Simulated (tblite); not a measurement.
C6H13NSi.
Numbering: `[CH:1]#[C:2][C@H:3]([CH3:4])[SiH2:5][NH:6][CH2:7][CH3:8]` (hydrogens: H9 on C1; H10 on C3; H11, H12, H13 on C4; H14, H15 on Si5; H16 on N6; H17, H18 on C7; H19, H20, H21 on C8)

Structure used (GFN2-xTB), in Å, numbered top down from 1:
```
atom  x, y, z in Å
C1    -1.6405    1.3319    2.2528
C2    -1.7242    1.0153    1.1004
C3    -1.8072    0.6062   -0.2810
C4    -3.0739   -0.2115   -0.5204
Si5   -0.2450   -0.3825   -0.7692
N6     1.0637    0.6511   -0.3751
C7     2.4418    0.2997   -0.6155
C8     3.0419   -0.5753    0.4820
H9    -1.5804    1.6218    3.2593
H10   -1.8579    1.5138   -0.8922
H11   -3.9642    0.3656   -0.2712
H12   -3.0697   -1.1107    0.0918
H13   -3.1355   -0.5097   -1.5647
H14   -0.2050   -0.5892   -2.2214
H15   -0.2891   -1.6983   -0.1050
H16    0.9639    1.2291    0.4478
H17    3.0314    1.2185   -0.7112
H18    2.4812   -0.2320   -1.5676
H19    2.4842   -1.5048    0.5591
H20    4.0812   -0.8033    0.2599
H21    2.9945   -0.0638    1.4410
```

Level: GFN2-xTB in tblite, geometry and Hessian alike; calculated harmonic values, unscaled, isolated species. Errors from tens to a few hundred cm⁻¹ against measured bands are possible. Modes of hydrogen on silicon can be 10 to 20 % off. One conformer, not necessarily the lowest.

Harmonic wavenumbers (cm⁻¹): 35.5, 40.6, 85.9, 100.8, 151.1, 189.3, 206.7, 217.7, 260.0, 297.7, 374.7, 413.5, 460.0, 517.7, 535.9, 583.5, 611.7, 661.5, 703.3, 746.9, 798.3, 816.2, 854.0, 924.7, 983.0, 1000.2, 1070.9, 1099.6, 1102.5, 1105.8, 1174.4, 1199.9, 1249.7, 1279.3, 1328.1, 1376.6, 1401.5, 1415.2, 1485.3, 1490.9, 1500.4, 1505.0, 1512.2, 2156.1, 2231.2, 2281.4, 2916.5, 2919.7, 2982.7, 3005.3, 3027.2, 3032.6, 3034.9, 3039.5, 3047.6, 3392.1, 3425.2.

A = 2766, B = 918.4, C = 757.6 MHz; mass 127.082 u (most abundant isotopes); point group C1, symmetry number 1.

**Question.** Zero-point energy?

**Answer.** ½Σν̃ = 37680 cm⁻¹ = 107.73 kcal/mol.

**Question.** Entropy at 350 K, 1 bar (ideal gas, RRHO, classical rotation)?

**Answer.** Translation 41.26, rotation 29.98, vibration 43.30: S = 114.5 cal/(mol K).

**Question.** And Cp and H(350 K) − H(0)?

**Answer.** Cp = 49.16 cal/(mol K), of which vibrations give 41.21 (their classical limit is 57 R = 113.3); H(350 K) − H(0) = 10.38 kcal/mol without the zero-point energy, 7.60 from vibrations.

**Question.** How do the functions run with temperature in this model?

**Answer.** 
```tsv
T (K)	S (cal/(mol K))	Cp (cal/(mol K))	H − H(0) (kcal/mol)	G − H(0) (kcal/mol)	ln q(vib)
100	73.4	21.6	1.48	-5.86	2.68
200	91.9	32.9	4.21	-14.17	6.06
300	107.4	43.9	8.06	-24.16	9.29
500	134.5	62.9	18.83	-48.41	15.44
800	168.5	81.7	40.75	-94.03	23.99
1000	187.7	90.2	57.98	-129.68	29.21
```

q(vib) and H(0) count from the zero-point level.

**Question.** Blend soft modes into free rotors: weight 1/[1 + (100 cm⁻¹/ν̃)⁴] for the oscillator and the rest for a rotor with moment μB/(μ + B), μ = h/(8π²ν), B = 10⁻⁴⁴ kg m². What vibrational entropy results?

**Answer.** 38.95 cal/(mol K) in place of 43.30, which changes −T·S at 350 K by +1.52 kcal/mol.

**Question.** Which modes carry the vibrational entropy at 350 K?

**Answer.** 35.5 cm⁻¹: 5.81; 40.6 cm⁻¹: 5.55; 85.9 cm⁻¹: 4.07; 100.8 cm⁻¹: 3.75; 151.1 cm⁻¹: 2.97; 189.3 cm⁻¹: 2.54 cal/(mol K); the other 51 give 18.62 together.

**Question.** What must be added to the electronic energy to get the Gibbs energy at 350 K and 1 bar?

**Answer.** ZPE + [H(350 K) − H(0)] − T·S = 107.73 + 10.38 − 40.09 = 78.02 kcal/mol.

Hindered rotation and anharmonicity are outside this model. Other conformers, if any are populated, would add a mixing term that is left out. The structure is chiral; the term R ln 2 for an equal mix with its mirror image is left out.

Timing: the GFN2-xTB harmonic vibrations run behind this (21 atoms in its input) took 1.4 s of wall time on one thread of Arm Neoverse N1. The host was shared with other jobs, which can slow a run.
